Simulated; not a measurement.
Species: the neptunium ion Np54+. Configuration: [Kr] 4d3 (the NIST ground configuration). Calculated with a radial shooting solver on a logarithmic mesh with Libxc functionals: scalar-relativistic Kohn-Sham, BLYP, spin-polarised, spherical densities, finite nucleus; open shells are filled with parallel spins first (spin-orbit coupling, left out, can overturn this in heavy ions); Fermi nuclear charge, rms radius 5.7436 fm.

Radial electron density D(r) = 4 pi r^2 rho(r):

```
   r/bohr * D(r) (the largest magnitude, 181, reaches the edge; | marks zero)
 0.000973 |      *
 0.001237 |        *
 0.001572 |           *
 0.001999 |               *
 0.002521 |                    *
 0.003205 |                         *
 0.004074 |                              *
 0.005179 |                                   *
 0.006531 |                                       *
 0.008303 |                                        *
  0.01056 |                                       *
  0.01342 |                                     *
  0.01692 |                                   *
  0.02151 |                                     *
  0.02735 |                                            *
  0.03477 |                                                    *
  0.04384 |                                                      *
  0.05574 |                                                *
  0.07085 |                                         *
  0.09007 |                                            *
   0.1136 |                                                 *
   0.1444 |                                          *
   0.1836 |                        *
   0.2334 |                 *
   0.2943 |                *
   0.3741 |         *
   0.4756 |  *
   0.6046 *
   0.7625 *
   0.9694 *
```

D(r) has 4 maxima, at r = 0.00844, 0.0411, 0.115, 0.261 bohr, and minima at 0.0169, 0.0749, 0.245 bohr, inside which lie 1.83, 10.86, 29.87 electrons.

The calculation behind this took 0.21 s (wall time) on one thread (processor not recorded).
